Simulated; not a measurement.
Molecular dynamics of ClH5Sn

input.yaml

```yaml
crystal:
  periodic: [false, false, false]
  atoms:
    - { symbol: Sn, position_ang: [-0.206897, 0.0, -0.176334] }
    - { symbol: Cl, position_ang: [-0.144654, -1.0e-06, 2.723157] }
    - { symbol: H, position_ang: [1.503514, 1.0e-06, 0.087771] }
    - { symbol: H, position_ang: [-0.68448, 1.469899, -0.959933] }
    - { symbol: H, position_ang: [-0.68448, -1.4699, -0.959931] }
    - { symbol: H, position_ang: [-1.918996, 1.0e-06, 0.871731] }
    - { symbol: H, position_ang: [-1.419806, 0.0, 1.731338] }
basis:
  gaussian: { orbitals: def2-SVP }
hamiltonian:
  xc: blyp
  dispersion: d4
md:
  timestep: 0.5
  n_steps: 200
  ensemble: nve
  temperature: 300.0
  initial_velocities: maxwell_boltzmann
  seed: 2309
```

Launched with:

```bash
$ dft run input.yaml --threads 1 --pin off --max-ram 2048MiB --backend cpu --events-out ev --progress --plain --runs-dir out
```

It starts at the highest image of a converged band. Of that band: A vibrational analysis at the climbing image gives 2 clearly imaginary modes (1015i, 100i cm⁻¹): a point of higher order, so a lower path passes nearby.

Output, in part (step lines, the closing report, with atoms numbered from 0):

```
md step     0: t =     0.00 fs  T =   300.0 K  F+E_penalty+E_count = -18427.47199247 eV  E_kin = 0.193890 eV  conserved = -18427.27810247 eV  (25 SCF iters)
[... lines left out ...]
Total energy: -18429.09712213 eV, -677.2568275477 hartree
Atom 0 at    -0.148153    -0.002162    -0.067767 Å, force     0.676463    -0.195950     0.245138 eV/Å
Atom 1 at     0.046689    -0.014023     2.362025 Å, force    -0.372367     0.039789    -0.372769 eV/Å
Atom 2 at     1.572875     0.210926    -0.343916 Å, force    -0.354571     0.003834    -0.261055 eV/Å
Atom 3 at    -1.126207     1.284079    -0.723730 Å, force     0.042088    -0.091701     0.240474 eV/Å
Atom 4 at    -0.696971    -1.577551    -0.604997 Å, force     0.008260     0.244024     0.148112 eV/Å
Atom 5 at    -8.653370     0.507654     1.243814 Å, force    -0.909965     0.238836     0.166046 eV/Å
Atom 6 at    -7.947974     0.322573     1.114637 Å, force     0.910093    -0.238833    -0.165946 eV/Å
Dipole moment:    -0.097549     0.020670    -0.515905 e Å
```

The steps, from the saved trajectory:

| time (fs) | T (K) | potential energy less start (eV) | conserved less start (meV/atom) |
| --- | --- | --- | --- |
| 0 | 300 | 0.000 | 0.00 |
| 3 | 226 | 0.048 | 0.03 |
| 6 | 144 | 0.101 | 0.04 |
| 9 | 137 | 0.106 | 0.02 |
| 12 | 106 | 0.126 | 0.04 |
| 15 | 143 | 0.102 | 0.06 |
| 18 | 313 | -0.008 | 0.01 |
| 21 | 526 | -0.146 | 0.03 |
| 24 | 828 | -0.341 | 0.04 |
| 27 | 1197 | -0.580 | -0.04 |
| 30 | 1422 | -0.725 | -0.01 |
| 33 | 1542 | -0.802 | 0.05 |
| 36 | 1703 | -0.907 | -0.02 |
| 39 | 1806 | -0.974 | -0.02 |
| 42 | 1895 | -1.031 | 0.04 |
| 45 | 2054 | -1.133 | 0.05 |
| 48 | 2200 | -1.228 | 0.01 |
| 51 | 2308 | -1.298 | -0.02 |
| 54 | 2427 | -1.375 | -0.01 |
| 57 | 2491 | -1.416 | 0.05 |
| 60 | 2554 | -1.456 | 0.03 |
| 63 | 2640 | -1.512 | -0.03 |
| 66 | 2629 | -1.506 | -0.03 |
| 69 | 2478 | -1.408 | 0.02 |
| 72 | 2258 | -1.266 | 0.02 |
| 75 | 1942 | -1.061 | -0.02 |
| 78 | 1614 | -0.849 | -0.01 |
| 81 | 1460 | -0.749 | 0.05 |
| 84 | 1513 | -0.784 | 0.07 |
| 87 | 1731 | -0.924 | 0.04 |
| 90 | 2095 | -1.161 | -0.05 |
| 93 | 2421 | -1.371 | -0.04 |
| 96 | 2638 | -1.511 | 0.03 |
| 99 | 2792 | -1.610 | 0.01 |

The run went to its last step. The conserved energy stayed within 0.077 meV per atom of its start (net change 0.014 meV per atom), so the integration is sound. The kinetic energy rose, since the run started high on the potential surface and went downhill. It ends in pieces (ClH3Sn + H2), so much of that is their flight and rotation, not heat. A run of 0.1 ps of so small a system gives no equilibrium averages. The orbitals stay closed-shell, which can raise the energy where a bond breaks towards radicals; this wasn't checked here.

Between its relaxed ends the band would form Sn1–H6, Cl2–H7 and break Sn1–Cl2, H6–H7. These pairs go: Sn1–H6 2.01 → 8.62 Å, Cl2–H7 1.62 → 8.10 Å, Sn1–Cl2 2.90 → 2.44 Å, H6–H7 0.99 → 0.74 Å. In the last frame they stand as before the step (other bonds may differ from the relaxed reactants and products). It ends as ClH3Sn + H2. Pairs count as bonded within 1.25 times the sum of covalent radii (0.12 Å more for H–H).

Last frame:

```xyz
7
Properties=species:S:1:pos:R:3
Sn -0.148 -0.002 -0.068
Cl 0.047 -0.014 2.362
H 1.573 0.211 -0.344
H -1.126 1.284 -0.724
H -0.697 -1.578 -0.605
H -8.653 0.508 1.244
H -7.948 0.323 1.115
```

Time of the run: 100 s on 1 thread of AMD EPYC 9R45 96-Core Processor (Zen 5), with other jobs on the host, peak memory 0.14 GiB.
